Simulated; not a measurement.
Reaction (formal exchange of groups at a B–C bond): `[SiH3]NCBCl` + `C=CC(C)C` → `CC(C)BCl` + `C=CCN[SiH3]`

Isolated molecules relaxed with PBE0-D4/def2-TZVP; ΔE leaves out vibrations. CBS: MP2 limit from def2 TZ/QZ plus the TZ coupled-cluster correction, frozen cores. Functionals use def2-TZVPP. B3LYP here is the variant with VWN-RPA as its local correlation; programs differ in this. Each species was taken in one conformer, which may not be the lowest.

`[SiH3]NCBCl`:

Z-matrix (Å, degrees):
```
Si
N 1 1.722
H 1 1.495 2 114.8
H 1 1.487 2 107.7 3 118.9
H 1 1.485 2 108.1 3 -120.8
C 2 1.453 1 121.5 3 -68.5
H 2 1.009 1 116.1 3 76.0
B 6 1.559 2 115.1 1 -63.1
H 6 1.105 2 109.2 1 -176.3
H 6 1.101 2 114.2 1 67.5
Cl 8 1.748 6 119.0 2 165.2
H 8 1.191 6 123.7 2 -18.7
```

`C=CC(C)C`:

Cartesian coordinates in Å:
```
C -1.270 -1.045 -1.288
C -0.379 -1.138 -0.311
C 0.102 -0.033 0.580
C 1.623 0.079 0.494
C -0.562 1.306 0.312
H -1.542 -1.910 -1.882
H -1.764 -0.111 -1.533
H 0.081 -2.107 -0.120
H -0.142 -0.333 1.610
H 2.106 -0.877 0.710
H 2.001 0.816 1.206
H 1.928 0.388 -0.510
H -1.647 1.247 0.416
H -0.338 1.659 -0.699
H -0.198 2.059 1.014
```

`CC(C)BCl`:

Z-matrix (Å, degrees):
```
C
C 1 1.522
H 1 1.094 2 111.0
H 1 1.092 2 111.9 3 120.8
H 1 1.094 2 110.9 3 -119.5
C 2 1.534 1 111.8 3 56.2
B 2 1.558 1 116.9 3 -175.3
H 2 1.106 1 108.4 3 -60.7
H 6 1.092 2 111.9 1 -177.4
H 6 1.093 2 110.7 1 -56.8
H 6 1.094 2 110.9 1 62.3
Cl 7 1.750 2 122.8 1 4.8
H 7 1.195 2 121.5 1 -176.2
```

`C=CCN[SiH3]`:

Cartesian coordinates in Å:
```
C -1.538 -1.846 -0.971
C -0.632 -1.223 -0.231
C -0.749 0.198 0.223
N 0.349 1.033 -0.229
Si 1.736 1.382 0.719
H -2.451 -1.346 -1.282
H -1.409 -2.874 -1.288
H 0.280 -1.740 0.060
H -0.767 0.232 1.319
H -1.708 0.610 -0.113
H 0.440 1.052 -1.233
H 1.290 1.941 2.024
H 2.610 0.210 1.034
H 2.550 2.372 -0.033
```

Q: Is it downhill or uphill in electronic energy at CCSD(T)/CBS, and by how much? (Best estimate.)

A: Computed: Downhill: ΔE = -0.05 eV.

Q: What do these levels give: r2SCAN-D4, B3LYP-D4, ωB97M-V, PBE, B3LYP, SCS-MP2/def2-TZVPP, CCSD/def2-TZVPP, CCSD(T)/def2-TZVPP, SCS-MP2/def2-QZVPP, HF/CBS(def2), MP2/CBS(def2), CCSD/CBS(def2)? (An estimate is asked.)

A: The calculation gave: r2SCAN-D4 -0.05, B3LYP-D4 -0.06, ωB97M-V -0.04, PBE -0.07, B3LYP -0.07, SCS-MP2/def2-TZVPP -0.06, CCSD/def2-TZVPP -0.05, CCSD(T)/def2-TZVPP -0.05, SCS-MP2/def2-QZVPP -0.06, HF/CBS(def2) -0.08, MP2/CBS(def2) -0.05, CCSD/CBS(def2) -0.05 eV.

Largest T1 diagnostic among the species: 0.011.

Wall-clock times of runs on species here (12 to 15 atoms): PBE0-D4/def2-TZVPP single point (4 runs), 2.5 to 4.2 s each; B3LYP-D4/def2-TZVPP single point (4 runs), 3.8 to 7.5 s each; B97M-V/def2-TZVPP single point (2 runs), 11 to 13 s each; MP2/def2-QZVPP single point (4 runs), 19 to 49 s each; PBE0-D4/def2-TZVP relaxation (4 runs), 25 to 67 s each; CCSD(T)/def2-TZVPP single point (4 runs), 98 s to 17 min each. They ran on 4 threads of Arm Neoverse V1 or Intel Xeon Platinum 8488C (where recorded). Some hosts were shared with other jobs. The program was a development build.
